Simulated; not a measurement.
`C=N[SiH2]N[SiH3]` + HBr → `C=N[SiH2]Br` + `N[SiH3]` at 700 K and 1 bar (ligand exchange at the Si–N bond).

Calculated with an electronic-structure code (gas phase, PBE0-D4/def2-TZVP geometries, no zero-point term in ΔE). CBS: MP2 limit from def2 TZ/QZ plus the TZ coupled-cluster correction, frozen cores. This one scheme is used for every species. For Br outer-core shells are correlated without core-valence functions, which leaves a few kJ/mol of doubt a bond. Scalar relativity is left out up to krypton. One conformer a species, not always the lowest.

| species | CCSD(T)/CBS energy (Eh) | H − E (kJ/mol) | S (J/(mol·K)) |
| --- | --- | --- | --- |
| `C=N[SiH2]N[SiH3]` | -730.46493 | 329.3 | 523.8 |
| HBr | -2573.91920 | 36.5 | 223.7 |
| `C=N[SiH2]Br` | -2957.59030 | 190.2 | 418.9 |
| `N[SiH3]` | -346.80422 | 180.7 | 336.3 |

H − E and S are ideal-gas, rigid-rotor, harmonic terms from PBE0-D4/def2-TZVP, for one conformer and one mirror image of each species. 1 Eh = 2625.50 kJ/mol, R = 8.31446 J/(mol·K).

Problem. By hand: ΔE, ΔH, ΔS and ΔG.

Solution. ΔE = (-2957.59030) + (-346.80422) − (-730.46493) − (-2573.91920) = -0.01039 Eh = -27.3 kJ/mol. Δ(H − E) = 190.2 + 180.7 − 329.3 − 36.5 = 5.1, so ΔH = -22.2 kJ/mol. ΔS = 418.9 + 336.3 − 523.8 − 223.7 = 7.7 J/(mol·K). ΔG = -22.2 − 700 × (7.7)/1000 = -27.6 kJ/mol.

Problem. By hand: the equilibrium constant, and the temperature at which ΔG would vanish if ΔH and ΔS stayed fixed.

Solution. log₁₀ K = −ΔG/(RT ln 10) = 2.1. ΔH and −TΔS have one sign here, so there is no such temperature.

The number of gas molecules stays the same, so ΔS is small and ΔH decides. A doubt of 5 kJ/mol in ΔE shifts log₁₀ K by 0.4 here. Other conformers and mirror images would add mixing entropy, several J/(mol·K) or more a flexible species. Modes under 60 cm⁻¹, often nearly free rotors, make the harmonic entropy too high. These are equilibria of isolated gas molecules and say nothing of rates. Largest T1 diagnostic: 0.012 (customary marks: 0.02 for closed shells, 0.045 for open ones).

ΔS is within the doubt of such terms, so its sign, and with it that verdict, could turn.

Wall-clock times of runs on species here (2 to 13 atoms): PBE0-D4/def2-TZVP relaxation (4 runs), 2.5 to 82 s each; PBE0-D4/def2-TZVP vibrational analysis (4 runs), 3.5 s to 3.5 min each. They ran on 2 to 4 threads of various AMD EPYC, Arm Neoverse and Intel Xeon processors. The hosts were shared with other jobs. The program was a development build.
